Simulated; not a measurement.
Two structures of CH$_{5}$Cl$_{2}$Ga, closed shell, reached by relaxing down either side of one saddle point (PBE0-D4/def2-TZVP). Energies are electronic, without zero-point energy. Program: an electronic-structure code. Basis: def2-TZVPP and def2-QZVPP. Cores are frozen in the correlated methods. Filled d shells of the heavier atoms are correlated. The def2 sets are not built for correlating such inner shells, so the correlated values are less sure here. Extrapolation: Hartree–Fock as exp(−7.88 √X), correlation as X^−2.97. First:

Ga1  (0.527, -0.744, 0.121)
C2  (0.664, 1.121, -0.406)
Cl3  (0.232, -2.333, -1.284)
Cl4  (0.790, -1.408, 2.139)
H5  (-2.105, -0.403, 0.826)
H6  (-2.211, -0.655, 0.128)
H7  (1.705, 1.349, -0.649)
H8  (0.052, 1.306, -1.288)
H9  (0.347, 1.767, 0.413)
(Å)

Second:

```
9
angstrom
Ga -0.2070 -1.6423 0.4772
C 0.0195 1.3646 -0.3964
Cl 0.9046 -2.4194 -1.1690
Cl 0.9080 -1.4180 2.2818
H -1.0699 1.3768 -0.3902
H -1.7281 -1.3871 0.4047
H 0.3840 0.6383 -1.1261
H 0.3896 2.3484 -0.6844
H 0.3993 1.1386 0.6024
```

(1) Which bonds change from the first to the second?

(2) Give the saddle point's structure and its height above each. (Judge from chemistry; the value comes from the calculation.)

T1 diagnostic: at most 0.011.

Answers

(1) CH₃Cl₂Ga ([CH3][Ga]([Cl])[Cl]) + H₂ → GaHCl₂ ([Cl][GaH][Cl]) + CH₄; bonds formed: Ga1–H6, C2–H5; bonds broken: Ga1–C2, H5–H6.

(2) Computed: 1.975 eV above the first and 2.224 eV above the second (CCSD(T) at an estimated basis limit (MP2 extrapolated from triple and quadruple zeta, plus CCSD(T) − MP2 in triple zeta)).
Ga1  (0.043, -1.021, 0.296)
C2  (0.250, 1.021, -0.296)
Cl3  (0.616, -2.364, -1.254)
Cl4  (0.614, -1.324, 2.326)
H5  (-0.997, 0.218, -0.065)
H6  (-1.653, -0.637, 0.183)
H7  (0.843, 0.930, -1.207)
H8  (-0.549, 1.742, -0.511)
H9  (0.834, 1.436, 0.527)
(Å)

Labels in which every atom is bracketed show which atoms are joined, not bond orders.

For scale, one of the runs: CCSD(T)/def2-TZVPP, 233 basis functions, launched by `dft run in.yaml --threads 8 --pin off --events-out ev --progress --plain --max-ram 19148MiB`. Time: 40 s of wall clock on 8 CPU threads of an Intel Xeon Platinum 8488C; the host was shared. Peak host memory: 3.9 GiB.
